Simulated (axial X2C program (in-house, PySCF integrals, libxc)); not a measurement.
**Outer orbitals of MtH at 1.604 Å, TPSS**

Computed with an in-house all-electron X2C program for linear molecules (integrals from PySCF). Spin-free means the one-electron spin-free X2C Hamiltonian; two-component (2c) means X2C with spin–orbit coupling and atomic mean-field two-electron Coulomb and Gaunt terms, so the difference of the two also holds small scalar two-electron terms. Basis: Mt dyall-cv3z [14s16p12d9f4g], H dyall-v3z [6s2p1d] (cores contracted in-house); Gaussian nuclei, density fitting, unrestricted open shells. Masses: Mt 278 u (mass number), H 1.008 u.

The distance is close to the 2c PBE0 minimum; the highest filled and lowest empty levels are listed.

Spin-free orbitals, state M_S = 1, Λ = 0 (beyond evenly filled blocks: δ+α, δ-α) (Löwdin shares):

| symmetry | occupied | ε (eV) | atomic character |
| --- | --- | --- | --- |
| σα | yes | -10.23 | 44% H s, 38% Mt s, 14% Mt d |
| σβ | yes | -10.18 | 46% H s, 31% Mt s, 19% Mt d |
| σα | yes | -7.54 | 57% Mt d, 34% Mt s, 5% H s |
| δ-α | yes | -6.52 | 100% Mt d |
| δ+α | yes | -6.52 | 100% Mt d |
| σβ | yes | -6.07 | 46% Mt d, 43% Mt s, 5% H s |
| π-α | yes | -5.94 | 95% Mt d, 4% H p |
| π+α | yes | -5.94 | 95% Mt d, 4% H p |
| π-β | yes | -5.30 | 95% Mt d, 4% H p |
| π+β | yes | -5.30 | 95% Mt d, 4% H p |
| δ-β | no | -4.72 | 100% Mt d |
| δ+β | no | -4.72 | 100% Mt d |
| σα | no | -2.54 | 59% Mt p, 17% Mt d, 14% H s |
| σβ | no | -2.43 | 56% Mt p, 22% Mt d, 13% H s |

The lowest two-component determinant found has another configuration (Ω = 4 (⟨Sz⟩ = 0.90, ⟨Lz⟩ = 3.10 at TPSS)), so the levels differ by more than spin–orbit coupling. Its spinors:

| ω | occupied | ε (eV) | atomic character | λ mixture |
| --- | --- | --- | --- | --- |
| 1/2 | yes | -10.98 | 44% H s, 30% Mt s, 22% Mt d | 99% σ, 1% π |
| -1/2 | yes | -10.66 | 46% H s, 25% Mt s, 24% Mt d | 98% σ, 2% π |
| 1/2 | yes | -7.43 | 55% Mt d, 38% Mt s, 4% H s | 86% σ, 14% π |
| -1/2 | yes | -7.31 | 76% Mt d, 18% Mt s, 2% H s | 64% π, 36% σ |
| -3/2 | yes | -7.03 | 99% Mt d | 87% δ, 13% π |
| 3/2 | yes | -6.69 | 97% Mt d | 58% π, 42% δ |
| -1/2 | yes | -5.96 | 57% Mt d, 31% Mt s, 6% Mt p | 68% σ, 32% π |
| 1/2 | yes | -5.52 | 81% Mt d, 7% Mt s, 5% Mt p | 81% π, 19% σ |
| 5/2 | yes | -5.01 | 100% Mt d | 100% δ |
| 3/2 | yes | -5.00 | 98% Mt d | 58% δ, 42% π |
| -3/2 | no | -4.55 | 95% Mt d, 4% H p | 87% π, 13% δ |
| -5/2 | no | -4.03 | 100% Mt d | 100% δ |
| 1/2 | no | -3.34 | 59% Mt p, 24% Mt d, 10% H s | 80% σ, 20% π |
| -1/2 | no | -3.15 | 64% Mt p, 21% Mt d, 8% H s | 71% σ, 29% π |

Problem. How does the gap between the highest filled and lowest empty level change from the spin-free to the 2c table?

Solution. From 0.58 to 0.45 eV at TPSS, a change of -0.13 eV.

Mulliken charges and populations of the two-component result (they depend on the basis, above all on diffuse functions):

Mt 0.01 e (s 13.76 p 30.09 d 37.14 f 28.01), H -0.01 e (s 0.95 p 0.05). ⟨Lz⟩ = 3.10 ħ and ⟨Sz⟩ = 0.90 ħ (0.92 and -0.02 on the two atoms), which add up to Ω.

One determinant describes the state; a PBE0 search over occupations chose it and may have missed a lower one. Density functionals use the spin component along the axis (collinear). PBE0 can misorder states that lie within some tenths of an eV, so this need not be the ground state of the molecule. The nearest other spin-free determinant of the search, M_S = 1, Λ = 3, lies 0.37 eV up at the distance of the search. The functionals have no current-density term, which raises determinants with orbital currents, atoms included. With several unpaired electrons one determinant need not be a pure state.

Run times: 3 timed runs behind this (inputs of 2 atoms) needed 8 to 24 s of wall time each, on 2 threads of Arm Neoverse V2. The hosts were shared, so the times are rough.
